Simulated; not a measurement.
The numbers below are computed, except where a source is named.
The americium ion Am94+, configuration 1s1 (the NIST ground configuration).

Level of theory: scalar-relativistic Kohn-Sham, PBE, spin-unpolarised, spherical densities, finite nucleus; Fermi nuclear charge, rms radius 5.9048 fm; without spin polarisation the odd electron is poorly described (a radial shooting solver on a logarithmic mesh with Libxc functionals).

Energy parts (hartree):
total: -5229.0667
kinetic: 7199.9785
electron-nucleus: -12434.9419
Hartree: 37.3295
exchange-correlation: -31.4328

Orbitals (lengths in bohr, moments of r in powers of bohr; <r^-3> diverges for s and p1/2; r(90%) holds 90 % of the orbital's charge):
| orbital | occ. | eigenvalue (hartree) | <r^2> | r(90%) | <r^-3> |
|---|---|---|---|---|---|
| 1s | 1 | -5199.733 | 0.0002343 | 0.0239 | - |

The highest occupied level is 1s at -141492 eV. The electron density at the nucleus is 3.682e+06 e/bohr^3 (large components only). Summed over all electrons, <r^2> = 0.0002343 bohr^2, which gives a Langevin (diamagnetic) susceptibility term of -0.000186 x 10^-6 cm^3/mol. For comparison, the ionisation energy in NIST's Atomic Spectra Database is 142154 eV (theoretical). In exact Kohn-Sham theory the highest level is minus the ionisation energy; the functional's error, spin-orbit coupling or QED terms that a run lacks, the filling of open shells and the uncertainty of a tabulated value can all part the two. The density falls to 0.001 e/bohr^3 at r = 0.10 bohr.

Beside tabulated values, note that scalar-relativistic runs lack spin-orbit coupling.

The run behind this took 0.02 s of wall time on one thread (processor not recorded).
